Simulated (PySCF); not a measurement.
**Question.** Give a PBE0-D3(BJ)/def2-SVP geometry of NbCp2Br2 (`[Br][Nb+2]12345678([Br])(<-[cH]9[cH]->1[cH]->2[cH-]->3[cH]->49)<-[cH]1[cH]->5[cH]->6[cH-]->7[cH]->81`) [radical]. (Doublet state.)

**Answer.** 
```
atom  x, y, z in Å
Nb1    0.5310    0.0042   -0.0036
C2    -1.3499    0.1651    1.4044
C3    -0.4519    1.1913    1.7968
C4     0.6927    0.5593    2.3623
C5     0.5036   -0.8346    2.3070
C6    -0.7452   -1.0931    1.6885
H7    -2.3377    0.3145    0.9739
H8    -0.6046    2.2648    1.7029
H9     1.5840    1.0654    2.7252
H10    1.2265   -1.5850    2.6164
H11   -1.1689   -2.0776    1.4969
C12   -1.2324   -0.6202   -1.5112
C13   -0.0396   -1.1811   -2.0110
C14    0.8268   -0.1088   -2.3661
C15    0.1410    1.1103   -2.1291
C16   -1.1178    0.8014   -1.5774
H17   -2.0904   -1.1786   -1.1408
H18    0.2031   -2.2397   -2.0698
H19    1.8479   -0.2063   -2.7292
H20    0.5489    2.1069   -2.2802
H21   -1.8693    1.5247   -1.2651
Br22   2.3798    1.8025   -0.0043
Br23   2.3798   -1.7960   -0.0081
```

Orientation and origin are arbitrary. Atoms count from 1 in this order. Nb1 (niobium bonded to 2 Br and 10 C) has angles from 33.4° to 167.6°. The 10 C–Nb bonds span 2.355 Å (Nb1–C2) to 2.458 Å (Nb1–C5), a spread of 0.103 Å.

Bonds between heavy atoms (Å): Nb1–C2 2.355, Nb1–C3 2.370, Nb1–C4 2.435, Nb1–C5 2.458, Nb1–C6 2.387, Nb1–C12 2.403, Nb1–C13 2.400, Nb1–C14 2.384, Nb1–C15 2.428, Nb1–C16 2.415, Nb1–Br22 2.579, Nb1–Br23 2.581, C2–C3 1.419, C2–C6 1.425, C3–C4 1.424, C4–C5 1.408, C5–C6 1.417, C12–C13 1.410, C12–C16 1.428, C13–C14 1.424, C14–C15 1.419, C15–C16 1.409.

Level of theory: PySCF, PBE0-D3(BJ)/def2-SVP geometry optimisation, gas phase, def2 core potentials past Kr.

Point group: C1 (no symmetry element, even within 0.4 Å). Whether it is a minimum is left open (no frequencies). ⟨S²⟩ = 0.756 (exact for a doublet: 0.75). Torsions: Nb1–C2–C3–Nb1 0°, Nb1–C2–C6–Nb1 0°, Nb1–C3–C4–Nb1 0°, Nb1–C4–C5–Nb1 0°, Nb1–C5–C6–Nb1 0°.

The run took 68 min of wall time on one thread of an Arm Neoverse V2, shared host, and the process peaked at 2.2 GiB of memory. This is the geometry optimisation.
